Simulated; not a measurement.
Saddle point of CH$_{6}$InNO, closed shell (CH₆InNO ([CH3][In]([NH2])[OH]) → CH₃InO ([CH3][In][O]) + NH₃ (still joined by a long In–N bond); bonds formed: N2–H4; bonds broken: O3–H4; bonds weakened to dative contacts: In1–N2), PBE0-D4/def2-TZVP structure:

```
10
angstrom
In -0.4121 -0.2839 -0.5639
N 1.4323 -1.0337 0.5386
O 0.1075 -1.9632 -1.2949
H 1.0411 -1.7944 -0.3484
C -1.3625 1.5427 -0.1137
H 1.3957 -1.4096 1.4784
H 2.3554 -0.6415 0.3974
H -2.3244 1.6088 -0.6198
H -1.5085 1.6094 0.9643
H -0.7244 2.3652 -0.4381
```

Energies are electronic, without zero-point energy. Barriers and step energies count from the start structure reached by relaxing down the imaginary mode; all methods use the PBE0-D4 structures, on which another method's saddle can fall below an end. Basis: def2-TZVPP, with def2-QZVPP for the basis limit; cores frozen in the correlated methods. Filled d shells of the heavier atoms are correlated. Core potentials replace the inner electrons of the atoms past krypton. The def2 sets are not built for correlating such inner shells, so the correlated values are less sure here. B3LYP uses VWN-RPA correlation. Extrapolation: Hartree–Fock as exp(−7.88 √X), correlation as X^−2.97.

| method | barrier (kJ/mol) | step energy (kJ/mol) |
| --- | --- | --- |
| SPW92 | ? | 103.2 |
| PBE-D4 | 122.4 | 96.4 |
| BLYP-D4 | 128.7 | 90.2 |
| r2SCAN-D4 | 139.6 | 113.1 |
| B97M-V | 151.5 | 111.4 |
| PBE0-D4 | 151.7 | 126.5 |
| B3LYP-D4 | 151.9 | 115.9 |
| r2SCAN0-D4 | ? | 136.4 |
| BHLYP-D4 | 184.5 | 148.0 |
| CAM-B3LYP-D4 | 163.3 | 132.6 |
| wB97X-V | 168.5 | 139.0 |
| wB97M-V | 167.0 | 137.2 |
| B2PLYP | 149.6 | 112.3 |
| PBE-QIDH | 160.9 | 133.8 |
| RPA on PBE | 150.0 | 116.3 |
| HF | 236.7 | 188.1 |
| MP2 | ? | 115.3 |
| CCSD | 175.4 | 142.5 |
| CCSD(T) | 158.9 | 127.0 |

Q: Fill in the withheld barriers. (An estimate is asked for; the value comes from the calculation.)

A: Computed: r2SCAN0-D4 161.8; MP2 147.3; SPW92 107.3 kJ/mol. Each is the energy of the saddle less that of the start structure, by the same method.

For comparison, the barrier by CCSD(T) at an estimated basis limit (MP2 extrapolated from triple and quadruple zeta, plus CCSD(T) − MP2 in triple zeta) is 160.5 kJ/mol.

No T1 diagnostic of these runs exceeds 0.025.

Labels in which every atom is bracketed show which atoms are joined, not bond orders.

For scale, one of the runs: CCSD(T)/def2-TZVPP, 227 basis functions, launched by `dft run in.yaml --threads 4 --pin off --events-out ev --progress --plain --max-ram 9574MiB`. The run took 2.3 min on 4 CPU threads of an Arm Neoverse V1 (shared host), with 4.3 GiB of host memory at its peak.
